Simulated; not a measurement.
Reactions of `BB(N)S[SiH3]`.

Program: an electronic-structure code. Geometries: PBE0-D4/def2-TZVP. ΔE: electronic, gas phase. CCSD(T)/CBS adds triple-zeta CCSD(T) − MP2 to the extrapolated MP2 energy (def2 sets, frozen cores). This one scheme is used for every species, atoms too. For atomizations the MP2-based limit and the directly extrapolated one differ by several kJ/mol either way, and by 10 to 25 for some Ge, Se and Sn compounds, so smaller differences from it don't rank the levels. DFT in def2-TZVPP. No spin–orbit coupling; open shells (•) take unrestricted orbitals. Spin–orbit coupling would lower the free atoms: a little for B, S, Si. Each species was taken in one conformer, which may not be the lowest. Close contacts that the SMILES don't draw, and that count in the energies: S···B 2.23 Å in `BB(N)S[SiH3]`.

| reaction | ωB97M-V (kcal/mol) |
| --- | --- |
| `BB(N)S[SiH3]` + `OBC[SiH3]` → `BB(N)[SiH3]` + `OBCS[SiH3]` | 33.2 |
| `BB(N)S[SiH3]` + `BC` → `BBN` + `CBS[SiH3]` | -7.8 |
| `BB(N)S[SiH3]` + `O[SiH2]O` → `BB(N)O` + `O[SiH2]S[SiH3]` | -1.3 |
| `BB(N)S[SiH3]` + H₂ → `BBN` + `[SiH3]S` | 10.1 |
| `BB(N)S[SiH3]` + SiH₄ → `BB(N)[SiH3]` + `[SiH3]S` | 17.8 |
| `BB(N)S[SiH3]` + `[SiH3]CS[SiH3]` → `BB(N)C[SiH3]` + `[SiH3]SS[SiH3]` | 7.5 |
| `BB(N)S[SiH3]` + `C[SiH3]` → `BB(N)C[SiH3]` + `[SiH3]S` | 13.8 |
| `BB(N)S[SiH3]` + H₂O → `BB(N)O` + `[SiH3]S` | -10.1 |
| `BB(N)S[SiH3]` → 2 B• + 7 H• + N• + S• + Si• | 981.9 |

Problem. Give the CCSD(T)/CBS values in the same order. (An estimate is asked.)

Solution. The program gave: 32.0, -8.7, -1.7, 10.0, 17.0, 7.0, 13.1, -9.6, 970.1 kcal/mol.

Largest T1 diagnostic: 0.014, for `BB(N)[SiH3]`.

Wall-clock times of runs on species here (2 to 14 atoms): PBE0-D4/def2-TZVPP single point (18 runs), 0.05 to 6 s each; wB97M-V/def2-TZVPP single point (18 runs), 0.15 to 23 s each; PBE0-D4/def2-TZVP relaxation (18 runs), 0.15 s to 2.4 min each; PBE0-D4/def2-TZVP vibrational analysis (16 runs), 0.15 s to 5.4 min each. They ran on 2 to 4 threads of various AMD EPYC, Arm Neoverse and Intel Xeon processors (where recorded). Some hosts were shared, so the times are rough. The program was a development build.
